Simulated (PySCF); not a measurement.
Computed IR spectrum (relative IR intensity) of a molecule C5H6O2. Coordinates come from a PBE0-D3(BJ)/def2-SVP optimisation. One conformer was computed; it need not be the lowest. All values below come from PySCF with PBE0-D3(BJ)/def2-SVP. Frequencies are harmonic and unscaled.

| ν (cm⁻¹) | relative intensity |
|---|---|
| 45 | 2.4 |
| 458 | 14 |
| 478 | 11 |
| 889 | 2.9 |
| 936 | 20 |
| 981 | 7.1 |
| 996 | 6.1 |
| 1020 | 16 |
| 1075 | 5.1 |
| 1097 | 33 |
| 1124 | 2.0 |
| 1169 | 6.4 |
| 1233 | 3.9 |
| 1263 | 3.4 |
| 1351 | 16 |
| 1407 | 3.3 |
| 1420 | 4.7 |
| 1461 | 2.8 |
| 1747 | 2.9 |
| 1888 | 100 |
| 2906 | 42 |
| 3058 | 4.5 |
| 3086 | 6.8 |
| 3131 | 2.4 |
| 3161 | 3.5 |

Task: Which molecule gave these data?
(A) Cc1occc1O
(B) O=CCC1=COC1
(C) CC1=COCC1=O
(D) C1=COC=COC1

Result: B, O=CCC1=COC1
